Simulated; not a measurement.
Reactions of `[F][GeH2][GeH3]`.

Calculated with an electronic-structure code (gas phase, PBE0-D4/def2-TZVP geometries, no zero-point term in ΔE). CCSD(T)/CBS is the MP2 limit (def2-TZVPP, def2-QZVPP) plus CCSD(T) − MP2 in def2-TZVPP, frozen cores. This one scheme is used for every species. DFT in def2-TZVPP. For Br, Ge outer-core shells are correlated without core-valence functions, which leaves a few kJ/mol of doubt a bond. Scalar relativity is left out up to krypton. Each species was taken in one conformer, which may not be the lowest.

```csv
reaction,r2SCAN-D4 (kJ/mol),PBE0-D4 (kJ/mol),B2PLYP (kJ/mol),ωB97M-V (kJ/mol),CCSD(T)/CBS(def2) (kJ/mol)
`[F][GeH2][GeH3]` + `F[CH2][GeH2][SH]` → `F[CH2][GeH2][GeH3]` + `[F][GeH2][SH]`,-10,-10,-10,-10,-11
`[F][GeH2][GeH3]` + `[GeH3][GeH2][GeH2][GeH2][GeH3]` → `[GeH3][GeH2][GeH2][GeH2][GeH2][GeH3]` + `[F][GeH3]`,-10,-12,-8,-12,-14
`[F][GeH2][GeH3]` + `Brc1ccccc1` → `[GeH3][c]1ccccc1` + `[F][GeH2][Br]`,-87,-85,-90,-91,-93
`[F][GeH2][GeH3]` + `CC(Cl)Br` → `C[CH](Cl)[GeH2][F]` + `[GeH3][Br]`,-95,-94,-97,-100,-99
`[F][GeH2][GeH3]` + H–F → `[F][GeH2][F]` + GeH₄,-47,-34,-51,-47,-38
`[F][GeH2][GeH3]` + `C=C(N)Cl` → `N/C(Cl)=[CH]/[GeH3]` + `[F][GeH3]`,37,39,35,34,32
```

Largest T1 diagnostic: 0.012, for `[F][GeH2][F]`.

Wall times of runs on species here: PBE0-D4/def2-TZVP vibrational analysis (12 runs), 1.2 s to 3.5 min each. They ran on 2 to 4 threads of various AMD EPYC and Arm Neoverse processors (where recorded), plus one NVIDIA H100 GPU for 2 of the runs. Some shared hosts and GPUs; development build.
